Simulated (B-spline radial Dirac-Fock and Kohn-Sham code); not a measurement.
## Elastic scattering of 242 eV electrons by neutral curium

Calculated with a radial atomic solver, using relativistic (Dirac) partial waves in the static field of the Dirac-Fock atom with Furness-McCarthy exchange, without polarisation or absorption potentials. Below a few hundred eV the neglected polarisation potential matters, most of all at small angles.

```
θ (°)  dσ/dΩ (a₀²/sr)  Sherman function
    5             101            -0.003
   10            27.8            -0.015
   15            6.43            -0.039
   20            4.80             0.002
   25            5.37             0.046
   30            4.63             0.080
   35            2.92             0.128
   40            1.24             0.214
   45           0.302             0.323
   50           0.232            -0.313
   55           0.687            -0.293
   60            1.19            -0.221
   65            1.41            -0.182
   70            1.28            -0.154
   75           0.937            -0.117
   80           0.585            -0.035
   85           0.363             0.139
   90           0.286             0.321
   95           0.280             0.362
  100           0.259             0.322
  105           0.192             0.248
  110           0.119             0.035
  115           0.112            -0.331
  120           0.214            -0.320
  125           0.400            -0.216
  130           0.576            -0.156
  135           0.637            -0.125
  140           0.531            -0.113
  145           0.303            -0.118
  150          0.0813            -0.142
  155          0.0207             0.396
  160           0.220             0.095
  165           0.661             0.038
  170            1.21             0.018
  175            1.65             0.008
```

The total elastic cross section is 19.4 a₀², the first transport cross section 6.08 a₀² and the second, weighted with (3/2) sin²θ, 8.11 a₀². The mean deflection is ⟨1 − cos θ⟩ = 0.314, and 10 % of the collisions scatter beyond 90°.

On this grid of angles the cross section has minima near 20°, 50°, 115°, 155°, from interference among the few low partial waves with large phase shifts.
